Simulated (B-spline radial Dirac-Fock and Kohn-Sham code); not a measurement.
Calculated with a B-spline atomic structure program, using relaxed Dirac-Fock hole states (ΔSCF) with Breit and QED corrections and a finite nucleus. Free atoms and ions in their tabulated ground configurations, energies from the vacuum level.

Question: Order these levels by binding energy, lowest first.
A. Rb⁷⁺ 2p1/2
B. Rg 4p1/2
C. Kr⁷⁺ 2s
D. Mg³⁺ 1s
E. Au⁺ 3d3/2
F. Pr²⁺ 3p3/2

Answer: F (1259.8 eV), D (1374.1 eV), A (1989.4 eV), C (2051.8 eV), E (2308.4 eV), B (2691.4 eV).
